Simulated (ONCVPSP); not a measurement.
PBEsol ONCV dataset for Ga, scalar-relativistic all-electron reference.

Input for ONCVPSP 4.0.1:

```
# ATOM AND REFERENCE CONFIGURATION
# atsym  z   nc   nv     iexc    psfile
  Ga 31.00    6    2  -116133      upf
#
#   n    l    f
    1    0    2.00
    2    0    2.00
    2    1    6.00
    3    0    2.00
    3    1    6.00
    3    2   10.00
    4    0    2.00
    4    1    1.00
#
# PSEUDOPOTENTIAL AND OPTIMIZATION
# lmax
    2
#
#   l,   rc,      ep,       ncon, nbas, qcut
    0    1.65    0.00    4    8    3.20
    1    1.95    0.00    4    9    4.50
    2    1.85    0.04    5    8    6.10
#
# LOCAL POTENTIAL
# lloc, lpopt,  rc(5),   dvloc0
    4    5    1.40    0.00
#
# VANDERBILT-KLEINMAN-BYLANDER PROJECTORs
# l, nproj, debl
    0    2    2.90
    1    2    4.00
    2    2    2.30
#
# MODEL CORE CHARGE
# icmod, fcfact, rcfact
    3    4.00    1.00
#
# LOG DERIVATIVE ANALYSIS
# epsh1, epsh2, depsh
   -2.00    5.00    0.02
#
# OUTPUT GRID
# rlmax, drl
    6.00    0.01
#
# TEST CONFIGURATIONS
# ncnf
    4
# nvcnf
#   n    l    f
    2
    4    0    2.00
    4    1    0.00
#
    2
    4    0    1.00
    4    1    0.00
#
    2
    4    0    2.00
    4    1    0.50
#
    2
    4    0    1.00
    4    1    1.00
#
```

Command:

```bash
oncvpsp.x < Ga.dat > Ga.out
```

The program printed (shortened: citation, most of the input echo, consistency checks and plot data are left out):

```
[... start of the log left out ...]
         0.00010     0.00272        8.31
         0.00001     0.00027       11.99

Calculating optimized projector #   2

 for l=   1

    Fraction of norm inside rc  0.148343
    Optimizing pswf for qcut=   4.49 a_B^-1,  ecut=  10.09 Ha
    Residual kinetic energy error=  1.11D-02 Ha

    Energy error per electron        Cutoff
         Ha          eV             Ha
         0.01000     0.27211       10.28
         0.00100     0.02721       16.08
         0.00010     0.00272       37.79
         0.00001     0.00027       74.45

   Wellstate for l =  2  n =  4
     eigenvalue =   0.0400
     asymptotic potential =   0.5400
     half-point radius = 31.9594

   Wellstate for l =  2  n =  5
     eigenvalue =   2.3400
     asymptotic potential =   2.8400
     half-point radius =  3.1626

Calculating optimized projector #   1

 for l=   2

    Fraction of norm inside rc  0.001260
    Optimizing pswf for qcut=   6.10 a_B^-1,  ecut=  18.57 Ha

optimize: ERROR ps0norm > uunorm, code will stop
```

The run stopped because the continuity conditions at rc already need more norm inside rc than the all-electron wave has, so norm conservation cannot be met.

The run took about 1.1 s on one core of a shared server CPU.
